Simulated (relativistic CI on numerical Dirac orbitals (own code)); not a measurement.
**Slater and spin-orbit integrals, Hs33+**

Method of calculation: Dirac-Coulomb-Breit CI, KLI orbitals optimised for each configuration, model QED, unscaled Slater integrals (own radial code, finite nucleus).

Slater integrals F^k, G^k are unscaled and averaged over j, outside the closed core [Kr] 4d10 4f14; ζ comes from projecting the Hamiltonian with its Breit term on Σ l·s of the shell.

- 5s2 5p6 5d7: F^2(5d,5d) = 182350, F^4(5d,5d) = 126330, ζ(5d) = 97496 cm⁻¹; <r>(5d) = 0.5688, <r^2>(5d) = 0.3639 (bohr units).
- 5s2 5p6 5d6 5f: F^2(5d,5d) = 182390, F^4(5d,5d) = 126350, ζ(5d) = 97714, F^2(5d,5f) = 173900, F^4(5d,5f) = 119190, G^1(5d,5f) = 214580, G^3(5d,5f) = 138550, G^5(5d,5f) = 101650, ζ(5f) = 17316 cm⁻¹; <r>(5d) = 0.5686, <r^2>(5d) = 0.3637, <r>(5f) = 0.6046, <r^2>(5f) = 0.4145 (bohr units).
- 5s2 5p5 5d8: ζ(5p) = 1.0039e+06, F^2(5d,5d) = 182430, F^4(5d,5d) = 126380, F^2(5p,5d) = 187880, G^1(5p,5d) = 230350, G^3(5p,5d) = 147520, ζ(5d) = 97877 cm⁻¹; <r>(5p) = 0.5201, <r^2>(5p) = 0.3037, <r>(5d) = 0.5684, <r^2>(5d) = 0.3635 (bohr units).

(1) Give the Racah parameters of the d shell in 5s2 5p6 5d7.

Averages of the first 10 configurations, taken without configuration mixing, which lowers the lowest level and can move excited configurations by several eV; other configurations of the list can lie among them:

```csv
Configuration,Parity,States,Average energy above the lowest level (eV)
5s2 5p6 5d7,even,120,40.2
5s2 5p6 5d6 5f,odd,2940,247.3
5s2 5p5 5d8,odd,270,283.5
5s2 5p4 5d9,even,150,529.5
5s2 5p6 5d6 6s,even,420,277.3
5s2 5p6 5d6 5g,even,3780,442.7
5s 5p6 5d8,even,90,516.1
5s2 5p6 5d5 5f 6s,odd,7056,485.7
5s2 5p6 5d6 6p,odd,1260,376.7
5s2 5p6 5d5 6s2,even,252,518.6
```

## Answers

(1) B = F²/49 − 5F⁴/441 = 2289 cm⁻¹ and C = 35F⁴/441 = 10026 cm⁻¹.

Run time: the calculation behind this took 2.2 s of wall time on one thread (processor not recorded).
